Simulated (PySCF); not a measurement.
PySCF input for C₂HCl₂, SMILES ClC(Cl)=[CH], multiplicity 2, CAM-B3LYP/def2-TZVPD. Geometry optimised at PBE0-D3(BJ)/def2-SVP. The isomer is the one that the SMILES or the coordinates give; other isomers of the formula were not compared.

```python
import numpy as np
from pyscf import gto, scf, dft, lo
from pyscf.data import radii
from pyscf.prop.polarizability import uks as pol

mol = gto.M(
    atom='''
    C    -1.77154730   -0.06048334    0.00000000
    C    -0.46262377    0.00034619    0.00000000
    Cl    0.40487772    1.49063769    0.00000000
    Cl    0.53502596   -1.42280074    0.00000000
    H    -2.57333610   -0.79240531    0.00000000
    ''',
    basis='def2-TZVPD',
    charge=0,
    spin=1,
    max_memory=1600,
    verbose=4,
)
mf = dft.UKS(mol, xc='cam-b3lyp').density_fit(auxbasis='def2-universal-jkfit')
mf.grids.level = 3
mf.conv_tol = 1e-10
mf.max_cycle = 100
mf.kernel()
fine, coarse = mf.grids, dft.Grids(mol).set(level=1).build(with_non0tab=True)
for _ in range(3):  # follow internal instabilities
    mf.grids = coarse
    mo, _, stable, _ = mf.stability(return_status=True, nroots=4)
    mf.grids = fine
    if stable:
        break
    mf.kernel(mf.make_rdm1(mo, mf.mo_occ))
mf.analyze()

# [left out here: the lines that compute and print the populations, bond orders and multipoles]
```

It prints:

```
PySCF version 2.14.0

[INPUT] verbose = 4
[INPUT] num. atoms = 5
[INPUT] num. electrons = 47
[INPUT] charge = 0
[INPUT] spin (= nelec alpha-beta = 2S) = 1
[INPUT] symmetry False subgroup None
[INPUT] Mole.unit = angstrom
[INPUT] Symbol           X                Y                Z      unit          X                Y                Z       unit  Magmom
[INPUT]  1 C     -1.771547300000  -0.060483340000   0.000000000000 AA   -3.347739213713  -0.114296947699   0.000000000000 Bohr   0.0
[INPUT]  2 C     -0.462623770000   0.000346190000   0.000000000000 AA   -0.874232224014   0.000654204287   0.000000000000 Bohr   0.0
[INPUT]  3 Cl     0.404877720000   1.490637690000   0.000000000000 AA    0.765108004738   2.816896985054   0.000000000000 Bohr   0.0
[INPUT]  4 Cl     0.535025960000  -1.422800740000   0.000000000000 AA    1.011052533933  -2.688703728429   0.000000000000 Bohr   0.0
[INPUT]  5 H     -2.573336100000  -0.792405310000   0.000000000000 AA   -4.862900455456  -1.497429015551   0.000000000000 Bohr   0.0

nuclear repulsion = 179.247786879988
number of shells = 63
number of NR pGTOs = 259
number of NR cGTOs = 175
basis = def2-TZVPD
ecp = {}


[settings echo left out]
init E= -997.618469752108
  alpha nocc = 24  HOMO = -0.213650386686187  LUMO = -0.0238079588689363
  beta  nocc = 23  HOMO = -0.268572369789986  LUMO = -0.213650386686187

WARN: HOMO -0.213650386686187 >= LUMO -0.213650386686187

cycle= 1 E= -997.088339766026  delta_E= 0.53  |g|= 0.284  |ddm|= 1.46
  alpha nocc = 24  HOMO = -0.350040360424309  LUMO = -0.029848653827802
  beta  nocc = 23  HOMO = -0.354341603918623  LUMO = -0.111617893812504
  HOMO = -0.350040360424  LUMO = -0.111617893813  gap/eV = 6.48781
cycle= 2 E= -997.072701170619  delta_E= 0.0156  |g|= 0.377  |ddm|= 0.583
  alpha nocc = 24  HOMO = -0.338046882306962  LUMO = 0.0142938954939788
  beta  nocc = 23  HOMO = -0.329718188447394  LUMO = -0.0904229257156963
  HOMO = -0.329718188447  LUMO = -0.0904229257157  gap/eV = 6.51156
cycle= 3 E= -997.134652347496  delta_E= -0.062  |g|= 0.0323  |ddm|= 0.26
  alpha nocc = 24  HOMO = -0.337978864209669  LUMO = 0.0173450347553991
  beta  nocc = 23  HOMO = -0.330455091779225  LUMO = -0.0787352608518397
  HOMO = -0.330455091779  LUMO = -0.0787352608518  gap/eV = 6.84965
cycle= 4 E= -997.135477744448  delta_E= -0.000825  |g|= 0.0231  |ddm|= 0.0617
  alpha nocc = 24  HOMO = -0.340569770451528  LUMO = 0.0157238277774837
  beta  nocc = 23  HOMO = -0.331523752970643  LUMO = -0.0819612266616616
  HOMO = -0.331523752971  LUMO = -0.0819612266617  gap/eV = 6.79094
cycle= 5 E= -997.135836466715  delta_E= -0.000359  |g|= 0.00757  |ddm|= 0.0281
  alpha nocc = 24  HOMO = -0.33979039373893  LUMO = 0.0168292946722814
  beta  nocc = 23  HOMO = -0.330236716639419  LUMO = -0.0791953161697734
  HOMO = -0.330236716639  LUMO = -0.0791953161698  gap/eV = 6.83118
cycle= 6 E= -997.135950901035  delta_E= -0.000114  |g|= 0.00348  |ddm|= 0.0167
  alpha nocc = 24  HOMO = -0.340563590727764  LUMO = 0.0165923561049516
  beta  nocc = 23  HOMO = -0.33047025059615  LUMO = -0.0793241120484751
  HOMO = -0.330470250596  LUMO = -0.0793241120485  gap/eV = 6.83403
cycle= 7 E= -997.135998549953  delta_E= -4.76e-05  |g|= 0.00228  |ddm|= 0.0105
  alpha nocc = 24  HOMO = -0.340699709894675  LUMO = 0.0168464089414524
  beta  nocc = 23  HOMO = -0.330086750496122  LUMO = -0.0789098538571018
  HOMO = -0.330086750496  LUMO = -0.0789098538571  gap/eV = 6.83487
cycle= 8 E= -997.136026820743  delta_E= -2.83e-05  |g|= 0.00123  |ddm|= 0.00936
  alpha nocc = 24  HOMO = -0.340986089258601  LUMO = 0.0169097361517681
  beta  nocc = 23  HOMO = -0.329961029421248  LUMO = -0.0788292990814448
  HOMO = -0.329961029421  LUMO = -0.0788292990814  gap/eV = 6.83364
cycle= 9 E= -997.136037360492  delta_E= -1.05e-05  |g|= 0.000489  |ddm|= 0.00757
  alpha nocc = 24  HOMO = -0.341078280703586  LUMO = 0.016884485493356
  beta  nocc = 23  HOMO = -0.32995466219587  LUMO = -0.0788534112328705
  HOMO = -0.329954662196  LUMO = -0.0788534112329  gap/eV = 6.83281
cycle= 10 E= -997.136038256053  delta_E= -8.96e-07  |g|= 0.000239  |ddm|= 0.00206
  alpha nocc = 24  HOMO = -0.341081548666763  LUMO = 0.016903113896161
  beta  nocc = 23  HOMO = -0.329923667113764  LUMO = -0.0788184802484047
  HOMO = -0.329923667114  LUMO = -0.0788184802484  gap/eV = 6.83292
cycle= 11 E= -997.136038384776  delta_E= -1.29e-07  |g|= 6.84e-05  |ddm|= 0.000914
  alpha nocc = 24  HOMO = -0.341087670162788  LUMO = 0.0168956664623579
  beta  nocc = 23  HOMO = -0.329928107728257  LUMO = -0.0788215552830351
  HOMO = -0.329928107728  LUMO = -0.078821555283  gap/eV = 6.83296
cycle= 12 E= -997.136038389763  delta_E= -4.99e-09  |g|= 5.44e-05  |ddm|= 0.000145
  alpha nocc = 24  HOMO = -0.341085032263462  LUMO = 0.016900492979045
  beta  nocc = 23  HOMO = -0.329923761192958  LUMO = -0.0788200780187012
  HOMO = -0.329923761193  LUMO = -0.0788200780187  gap/eV = 6.83288
cycle= 13 E= -997.136038391574  delta_E= -1.81e-09  |g|= 2.27e-05  |ddm|= 6.9e-05
[...]
pop of  0 C 3dz^2     0.00099 | 0.00041
pop of  0 C 3dxz      0.00047 | 0.00072
pop of  0 C 3dx2-y2    0.00133 | 0.00186
pop of  0 C 4dxy      0.00041 | 0.00042
pop of  0 C 4dyz      0.00006 | 0.00006
pop of  0 C 4dz^2     0.00010 | 0.00009
pop of  0 C 4dxz      0.00012 | 0.00011
pop of  0 C 4dx2-y2    0.00009 | 0.00005
pop of  0 C 5dxy      0.00030 | 0.00014
pop of  0 C 5dyz      0.00001 | 0.00001
pop of  0 C 5dz^2     0.00009 | 0.00008
pop of  0 C 5dxz      0.00009 | 0.00006
pop of  0 C 5dx2-y2    0.00011 | 0.00012
pop of  0 C 4f-3      0.00030 | 0.00044
pop of  0 C 4f-2      0.00003 | 0.00006
pop of  0 C 4f-1      0.00017 | 0.00008
pop of  0 C 4f+0      0.00012 | 0.00005
pop of  0 C 4f+1      0.00032 | 0.00025
pop of  0 C 4f+2      0.00004 | 0.00006
pop of  0 C 4f+3      0.00035 | 0.00027
pop of  1 C 1s        0.99995 | 0.99995
pop of  1 C 2s        0.48650 | 0.49973
pop of  1 C 3s        0.00312 | 0.00276
pop of  1 C 4s        0.00066 | 0.00061
pop of  1 C 5s        0.00020 | 0.00016
pop of  1 C 6s        0.00028 | 0.00026
pop of  1 C 2px       0.50134 | 0.51508
pop of  1 C 2py       0.43077 | 0.44253
pop of  1 C 2pz       0.50227 | 0.59038
pop of  1 C 3px       0.00265 | 0.00244
pop of  1 C 3py       0.00232 | 0.00206
pop of  1 C 3pz       0.00023 | 0.00035
pop of  1 C 4px       0.00084 | 0.00075
pop of  1 C 4py       0.00050 | 0.00045
pop of  1 C 4pz       0.00018 | 0.00016
pop of  1 C 3dxy      0.00227 | 0.00148
pop of  1 C 3dyz      0.00123 | 0.00116
pop of  1 C 3dz^2     0.00176 | 0.00155
pop of  1 C 3dxz      0.00145 | 0.00134
pop of  1 C 3dx2-y2    0.00187 | 0.00209
pop of  1 C 4dxy      0.00019 | 0.00016
pop of  1 C 4dyz      0.00000 | 0.00001
pop of  1 C 4dz^2     0.00003 | 0.00003
pop of  1 C 4dxz      0.00002 | 0.00002
pop of  1 C 4dx2-y2    0.00007 | 0.00005
pop of  1 C 5dxy      0.00024 | 0.00005
pop of  1 C 5dyz      0.00009 | 0.00008
pop of  1 C 5dz^2     0.00009 | 0.00009
pop of  1 C 5dxz      0.00031 | 0.00036
pop of  1 C 5dx2-y2    0.00042 | 0.00036
pop of  1 C 4f-3      0.00018 | 0.00016
pop of  1 C 4f-2      0.00004 | 0.00003
pop of  1 C 4f-1      0.00047 | 0.00045
pop of  1 C 4f+0      0.00043 | 0.00044
pop of  1 C 4f+1      0.00052 | 0.00044
pop of  1 C 4f+2      0.00001 | 0.00001
pop of  1 C 4f+3      0.00093 | 0.00093
pop of  2 Cl 1s        0.99999 | 0.99999
pop of  2 Cl 2s        0.99984 | 0.99984
pop of  2 Cl 3s        0.93102 | 0.93002
pop of  2 Cl 4s        0.00168 | 0.00164
pop of  2 Cl 5s        0.00034 | 0.00025
pop of  2 Cl 6s        0.00017 | 0.00014
pop of  2 Cl 2px       0.99996 | 0.99995
pop of  2 Cl 2py       0.99994 | 0.99994
pop of  2 Cl 2pz       0.99996 | 0.99996
pop of  2 Cl 3px       0.89708 | 0.86981
pop of  2 Cl 3py       0.70367 | 0.69563
pop of  2 Cl 3pz       0.96226 | 0.97105
pop of  2 Cl 4px       0.00193 | 0.00171
pop of  2 Cl 4py       0.00242 | 0.00243
pop of  2 Cl 4pz       0.00081 | 0.00095
pop of  2 Cl 5px       0.00022 | 0.00012
pop of  2 Cl 5py       0.00030 | 0.00028
pop of  2 Cl 5pz       0.00005 | 0.00005
pop of  2 Cl 6px       0.00020 | 0.00015
pop of  2 Cl 6py       0.00007 | 0.00007
pop of  2 Cl 6pz       0.00011 | 0.00012
pop of  2 Cl 7px       0.00006 | 0.00005
pop of  2 Cl 7py       0.00003 | 0.00003
pop of  2 Cl 7pz       0.00001 | 0.00001
pop of  2 Cl 3dxy      0.00356 | 0.00358
pop of  2 Cl 3dyz      0.00136 | 0.00151
pop of  2 Cl 3dz^2     0.00142 | 0.00151
pop of  2 Cl 3dxz      0.00080 | 0.00093
pop of  2 Cl 3dx2-y2    0.00205 | 0.00165
pop of  2 Cl 4dxy      0.00015 | 0.00015
pop of  2 Cl 4dyz      0.00003 | 0.00003
pop of  2 Cl 4dz^2     0.00004 | 0.00002
pop of  2 Cl 4dxz      0.00006 | 0.00006
pop of  2 Cl 4dx2-y2    0.00044 | 0.00036
pop of  2 Cl 5dxy      0.00016 | 0.00013
pop of  2 Cl 5dyz      0.00004 | 0.00006
pop of  2 Cl 5dz^2     0.00009 | 0.00008
pop of  2 Cl 5dxz      0.00007 | 0.00009
pop of  2 Cl 5dx2-y2    0.00012 | 0.00008
pop of  2 Cl 4f-3      0.00012 | 0.00012
pop of  2 Cl 4f-2      0.00007 | 0.00007
pop of  2 Cl 4f-1      0.00010 | 0.00009
pop of  2 Cl 4f+0      0.00006 | 0.00005
pop of  2 Cl 4f+1      0.00004 | 0.00004
pop of  2 Cl 4f+2      0.00004 | 0.00004
pop of  2 Cl 4f+3      0.00028 | 0.00022
pop of  3 Cl 1s        0.99999 | 0.99999
pop of  3 Cl 2s        0.99984 | 0.99984
pop of  3 Cl 3s        0.93462 | 0.93300
pop of  3 Cl 4s        0.00155 | 0.00154
pop of  3 Cl 5s        0.00024 | 0.00026
pop of  3 Cl 6s        0.00014 | 0.00014
pop of  3 Cl 2px       0.99996 | 0.99995
pop of  3 Cl 2py       0.99995 | 0.99995
pop of  3 Cl 2pz       0.99996 | 0.99996
pop of  3 Cl 3px       0.88927 | 0.81676
pop of  3 Cl 3py       0.74084 | 0.72637
pop of  3 Cl 3pz       0.96475 | 0.97315
pop of  3 Cl 4px       0.00185 | 0.00166
pop of  3 Cl 4py       0.00221 | 0.00224
pop of  3 Cl 4pz       0.00077 | 0.00088
pop of  3 Cl 5px       0.00019 | 0.00018
pop of  3 Cl 5py       0.00025 | 0.00024
pop of  3 Cl 5pz       0.00005 | 0.00005
pop of  3 Cl 6px       0.00012 | 0.00011
pop of  3 Cl 6py       0.00012 | 0.00005
pop of  3 Cl 6pz       0.00012 | 0.00012
pop of  3 Cl 7px       0.00004 | 0.00003
pop of  3 Cl 7py       0.00006 | 0.00002
pop of  3 Cl 7pz       0.00001 | 0.00001
pop of  3 Cl 3dxy      0.00367 | 0.00401
pop of  3 Cl 3dyz      0.00114 | 0.00126
pop of  3 Cl 3dz^2     0.00131 | 0.00151
pop of  3 Cl 3dxz      0.00099 | 0.00113
pop of  3 Cl 3dx2-y2    0.00166 | 0.00119
pop of  3 Cl 4dxy      0.00009 | 0.00009
pop of  3 Cl 4dyz      0.00003 | 0.00002
pop of  3 Cl 4dz^2     0.00002 | 0.00002
pop of  3 Cl 4dxz      0.00006 | 0.00008
pop of  3 Cl 4dx2-y2    0.00040 | 0.00042
pop of  3 Cl 5dxy      0.00014 | 0.00014
pop of  3 Cl 5dyz      0.00003 | 0.00005
pop of  3 Cl 5dz^2     0.00008 | 0.00009
pop of  3 Cl 5dxz      0.00009 | 0.00013
pop of  3 Cl 5dx2-y2    0.00010 | 0.00010
pop of  3 Cl 4f-3      0.00012 | 0.00011
pop of  3 Cl 4f-2      0.00008 | 0.00007
pop of  3 Cl 4f-1      0.00009 | 0.00008
pop of  3 Cl 4f+0      0.00006 | 0.00005
pop of  3 Cl 4f+1      0.00005 | 0.00004
pop of  3 Cl 4f+2      0.00002 | 0.00003
pop of  3 Cl 4f+3      0.00025 | 0.00019
pop of  4 H 1s        0.40406 | 0.41529
pop of  4 H 2s        0.00305 | 0.00254
pop of  4 H 3s        0.00166 | 0.00154
pop of  4 H 2px       0.00073 | 0.00048
pop of  4 H 2py       0.00070 | 0.00042
pop of  4 H 2pz       0.00026 | 0.00024
pop of  4 H 3px       0.00046 | 0.00042
pop of  4 H 3py       0.00052 | 0.00013
pop of  4 H 3pz       0.00015 | 0.00016
In total            24.00000 | 23.00000
 [note: PySCF takes these on meta-Lowdin orbitals]
 ** Mulliken atomic charges   ( Nelec_alpha | Nelec_beta ) **
charge of  0C =     -0.14081  (     3.58335      2.55746 )
charge of  1C =     -0.01340  (     2.94443      3.06897 )
charge of  2Cl =      0.00170  (     8.51325      8.48505 )
charge of  3Cl =     -0.01469  (     8.54738      8.46731 )
charge of  4H =      0.16721  (     0.41158      0.42121 )
Dipole moment(X, Y, Z, Debye): -1.13945, -0.56694,  0.00000
Mulliken charges [-0.3854  0.3747 -0.1437 -0.1559  0.3103] spin [ 1.047  -0.1766  0.0325  0.0811  0.0161]
lowdin charges [ 0.0361 -1.2811  0.605   0.5893  0.0508] spin [0.7746 0.067  0.0329 0.0717 0.0538]
meta_lowdin charges [-0.1408 -0.0134  0.0017 -0.0147  0.1672] spin [ 1.0259 -0.1245  0.0282  0.0801 -0.0096]
bond order C1-C2: Mayer 1.790, Wiberg (Lowdin) 2.308
bond order C1-Cl3: Mayer 0.135, Wiberg (Lowdin) 0.469
bond order C2-Cl3: Mayer 0.972, Wiberg (Lowdin) 2.186
bond order C1-Cl4: Mayer 0.116, Wiberg (Lowdin) 0.470
bond order C2-Cl4: Mayer 0.990, Wiberg (Lowdin) 2.152
bond order Cl3-Cl4: Mayer 0.056, Wiberg (Lowdin) 0.389
bond order C1-H5: Mayer 0.892, Wiberg (Lowdin) 0.972
bond order C2-H5: Mayer 0.015, Wiberg (Lowdin) 0.258
dipole / D [-1.1394 -0.5669  0.    ] traceless quadrupole (Buckingham) / D A [[ 3.6634  2.9371 -0.    ]
 [ 2.9371 -0.6538 -0.    ]
 [-0.     -0.     -3.0095]]
ESP charges [-0.1279 -0.1043  0.0256 -0.0018  0.2085]
Isotropic polarizability 53.9447252117
Polarizability anisotropy 24.1671087373
```

Self-consistency was reached.
